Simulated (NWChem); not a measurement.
System: AlH$_{5}$S; SMILES of its parts S.[AlH3]

```xyz
7

Al     0.0273    -1.3916     0.0123
H      1.5402    -1.6246     0.4631
H     -1.1402    -1.4963     1.0951
H     -0.3453    -1.5739    -1.5308
S      0.1600     1.2099     0.0480
H      0.9222     1.4140    -1.0470
H     -0.9887     1.5047    -0.5964
```
Atoms are numbered in this order, from 1.

Structure relaxed at the B3LYP/6-31G* (spherical d) level.

 Unshifted, non-relativistic core excitations; the lowest 4 roots alone, so stronger bands may lie above.

Q: List the first Al K-edge excitations from PBE/def2-TZVP, restricted-window TDA (NWChem).

A: 
```tsv
state	energy (eV)	dipole oscillator strength	leading excitation (squared amplitude)
S1	1504.1	0.0000	1s of atom 1 or its equivalents → LUMO (1.00)
S2	1504.5	0.0006	1s of atom 1 or its equivalents → LUMO+1 (1.00)
S3	1505.3	0.0030	1s of atom 1 or its equivalents → LUMO+2 (1.00)
S4	1506.7	0.0004	1s of atom 1 or its equivalents → LUMO+3 (1.00)
```
